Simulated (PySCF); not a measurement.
Compound: C2H8AlSb.
Geometry (PBE0-D3(BJ)/def2-SVP, Å), atoms numbered from 1 in this order:
```xyz
12
C2H8AlSb angstrom
C      2.2741    0.4308    0.0579
C      1.3981   -0.4861    0.5004
Al     0.0364   -1.2866   -0.6731
Sb    -2.0215    0.5274    0.1469
H      3.0510    0.8736    0.6961
H      2.2638    0.7864   -0.9810
H      1.4985   -0.7781    1.5571
H      0.0572   -0.8406   -2.2096
H     -0.7153   -2.6262   -0.2289
H     -1.7552    2.1913   -0.0742
H     -2.4203    0.6453    1.7960
H     -3.6270    0.5342   -0.4203
```

Computed, not measured: PBE0-D3(BJ)/def2-SVP geometry optimisation, gas phase, def2 core potentials past Kr (PySCF).

Q: Which atoms are bound to Al3, and at what distances?

A: 4 atoms: H9 1.599 Å, H8 1.600 Å, C2 1.968 Å, Sb4 2.863 Å. The nearest atom not counted as bound is H7, at 2.71 Å.

Q: List the angles at Al3.

A: 
```json
{"angle": "H8–Al3–H9", "degrees": "120.4", "distance of the outer atoms (Å)": "2.78"}
{"angle": "C2–Al3–H9", "degrees": "120.0", "distance of the outer atoms (Å)": "3.09"}
{"angle": "C2–Al3–H8", "degrees": "116.8", "distance of the outer atoms (Å)": "3.04"}
{"angle": "Sb4–Al3–H9", "degrees": "96.5", "distance of the outer atoms (Å)": "3.43"}
{"angle": "Sb4–Al3–H8", "degrees": "96.2", "distance of the outer atoms (Å)": "3.43"}
{"angle": "C2–Al3–Sb4", "degrees": "93.9", "distance of the outer atoms (Å)": "3.58"}
```

Q: Describe the arrangement about Al3 in numbers.

A: Angles from 93.9° to 120.4°; τ4 = (360° − α − β)/141° = 0.85 with α and β the two widest (0 for a square, 1 for a tetrahedron).

Q: Which atoms are bound to Sb4, and at what distances?

A: 4 atoms: H10 1.699 Å, H11 1.701 Å, H12 1.703 Å, Al3 2.863 Å. The nearest atom not counted as bound is H8, at 3.43 Å (others tie with it).

Q: List the angles at Sb4.

A: 
```json
{"angle": "Al3–Sb4–H12", "degrees": "125.8", "distance of the outer atoms (Å)": "4.10"}
{"angle": "Al3–Sb4–H11", "degrees": "119.4", "distance of the outer atoms (Å)": "3.98"}
{"angle": "Al3–Sb4–H10", "degrees": "118.1", "distance of the outer atoms (Å)": "3.96"}
{"angle": "H11–Sb4–H12", "degrees": "95.8", "distance of the outer atoms (Å)": "2.53"}
{"angle": "H10–Sb4–H12", "degrees": "95.8", "distance of the outer atoms (Å)": "2.52"}
{"angle": "H10–Sb4–H11", "degrees": "95.5", "distance of the outer atoms (Å)": "2.52"}
```

Q: Describe the arrangement about Sb4 in numbers.

A: Angles from 95.5° to 125.8°; τ4 = (360° − α − β)/141° = 0.81 with α and β the two widest (0 for a square, 1 for a tetrahedron).

Q: What are the other bond lengths?

A: C1=C2 1.343 Å; C1–H5 1.099 Å; C1–H6 1.098 Å; C2–H7 1.101 Å.

Q: Give some angles away from the centre.

A: C1–C2–Al3 122.2°.

Q: What are the rotational constants (commonest isotopes, rigid rotor)?

A: A = 5394, B = 1146, C = 1006 MHz: a near-prolate asymmetric top.

Point group: C1 (no symmetry element, even within 0.4 Å). Charge 0, singlet. No PBE0-D3(BJ)/def2-SVP frequencies stand behind this structure, so it isn't proved a minimum.

One conformer stands for the species.

Timing: the PBE0-D3(BJ)/def2-SVP geometry optimisation behind this (12 atoms in its input) took 91 s on one thread of Intel Xeon Platinum 8488C, with a peak memory of 0.47 GiB. The host was shared with other jobs, which can slow a run.
